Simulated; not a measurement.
Species: No85+. Configuration: [He] 2s2 2p5.75 3s2 3p5.25 (fractional occupations, a model configuration).

Calculated with a radial shooting solver on a logarithmic mesh with Libxc functionals: scalar-relativistic Kohn-Sham, PBE, spin-polarised, spherical densities, finite nucleus; open shells are filled with parallel spins first (spin-orbit coupling, left out, can overturn this in heavy ions); Fermi nuclear charge, rms radius 5.9 fm (estimated from 0.836 A^(1/3) + 0.57 fm).

Energy parts (Ry):
total: -53131.5970
kinetic: 69655.3555
electron-nucleus: -126402.3113
Hartree: 4144.1132
exchange-correlation: -528.7543

Orbitals (lengths in bohr, moments of r in powers of bohr; <r^-3> diverges for s and p1/2):
[
 {"orbital": "1s up", "occ.": "1", "eigenvalue (Ry)": "-11632.13", "<r>": "0.01161", "<r^-3>": "-", "<r^2>": "0.0001926", "<1/r>": "149.8"},
 {"orbital": "1s down", "occ.": "1", "eigenvalue (Ry)": "-11631.47", "<r>": "0.01161", "<r^-3>": "-", "<r^2>": "0.0001926", "<1/r>": "149.9"},
 {"orbital": "2s up", "occ.": "1", "eigenvalue (Ry)": "-2738.824", "<r>": "0.04832", "<r^-3>": "-", "<r^2>": "0.002790", "<1/r>": "35.70"},
 {"orbital": "2s down", "occ.": "1", "eigenvalue (Ry)": "-2738.021", "<r>": "0.04832", "<r^-3>": "-", "<r^2>": "0.002790", "<1/r>": "35.69"},
 {"orbital": "2p up", "occ.": "3", "eigenvalue (Ry)": "-2301.996", "<r>": "0.04638", "<r^-3>": "76260", "<r^2>": "0.002638", "<1/r>": "27.88"},
 {"orbital": "2p down", "occ.": "2.75", "eigenvalue (Ry)": "-2301.053", "<r>": "0.04638", "<r^-3>": "76240", "<r^2>": "0.002638", "<1/r>": "27.88"},
 {"orbital": "3s up", "occ.": "1", "eigenvalue (Ry)": "-1078.965", "<r>": "0.1195", "<r^-3>": "-", "<r^2>": "0.01635", "<1/r>": "13.79"},
 {"orbital": "3s down", "occ.": "1", "eigenvalue (Ry)": "-1078.085", "<r>": "0.1195", "<r^-3>": "-", "<r^2>": "0.01635", "<1/r>": "13.79"},
 {"orbital": "3p up", "occ.": "3", "eigenvalue (Ry)": "-954.8035", "<r>": "0.1235", "<r^-3>": "22310", "<r^2>": "0.01768", "<1/r>": "11.62"},
 {"orbital": "3p down", "occ.": "2.25", "eigenvalue (Ry)": "-953.9262", "<r>": "0.1235", "<r^-3>": "22300", "<r^2>": "0.01769", "<1/r>": "11.62"},
 {"orbital": "3d up", "occ.": "0", "eigenvalue (Ry)": "-880.4106", "<r>": "0.1109", "<r^-3>": "2304", "<r^2>": "0.01418", "<1/r>": "10.65"},
 {"orbital": "3d down", "occ.": "0", "eigenvalue (Ry)": "-879.6172", "<r>": "0.1109", "<r^-3>": "2304", "<r^2>": "0.01418", "<1/r>": "10.65"},
 {"orbital": "4s up", "occ.": "0", "eigenvalue (Ry)": "-564.6536", "<r>": "0.2267", "<r^-3>": "-", "<r^2>": "0.05799", "<1/r>": "7.077"},
 {"orbital": "4s down", "occ.": "0", "eigenvalue (Ry)": "-564.3197", "<r>": "0.2268", "<r^-3>": "-", "<r^2>": "0.05803", "<1/r>": "7.074"},
 {"orbital": "4p up", "occ.": "0", "eigenvalue (Ry)": "-515.2889", "<r>": "0.2368", "<r^-3>": "9014", "<r^2>": "0.06373", "<1/r>": "6.229"},
 {"orbital": "4p down", "occ.": "0", "eigenvalue (Ry)": "-514.9656", "<r>": "0.2369", "<r^-3>": "9009", "<r^2>": "0.06379", "<1/r>": "6.227"},
 {"orbital": "4f up", "occ.": "0", "eigenvalue (Ry)": "-468.4581", "<r>": "0.2015", "<r^-3>": "275.6", "<r^2>": "0.04531", "<1/r>": "5.612"},
 {"orbital": "4f down", "occ.": "0", "eigenvalue (Ry)": "-467.9833", "<r>": "0.2017", "<r^-3>": "274.9", "<r^2>": "0.04540", "<1/r>": "5.607"}
]

The highest occupied level is 3p down at -12978.8 eV. The spin density at the nucleus is -277.9 e/bohr^3 (1s -682.2, 2s 293.3, 3s 111.0). Summed over all electrons, <r^2> = 0.1467 bohr^2, which gives a Langevin (diamagnetic) susceptibility term of -0.116 x 10^-6 cm^3/mol. The density falls to 0.001 e/bohr^3 at r = 0.41 bohr. Spin moment in Bohr magnetons: 1.

The run behind this took 0.18 s on one thread (processor not recorded).
